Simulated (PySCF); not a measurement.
How methods differ on the excitation energy of Rn²⁺

Rn²⁺ [Xe] 4f14 5d10 6s2 6p4 (3P) → Rn²⁺ [Xe] 4f14 5d10 6s1 6p5 (3P), as a difference of total energies. Calculation: PySCF 2.14, in x2c-QZVPPall (16s10p9d6f1g, 142 functions); scalar relativity by spin-free X2C-1e. The calculations carry no spin-orbit coupling.

| method | excitation energy (cm⁻¹) |
| --- | --- |
| UHF | 133690 |
| PW91 | 124790 |
| revPBE | 124500 |

Spin-orbit coupling is strong in these open shells (close to jj coupling). The scalar numbers leave it out and a first-order estimate fails, so it can dominate the gap to the real levels.
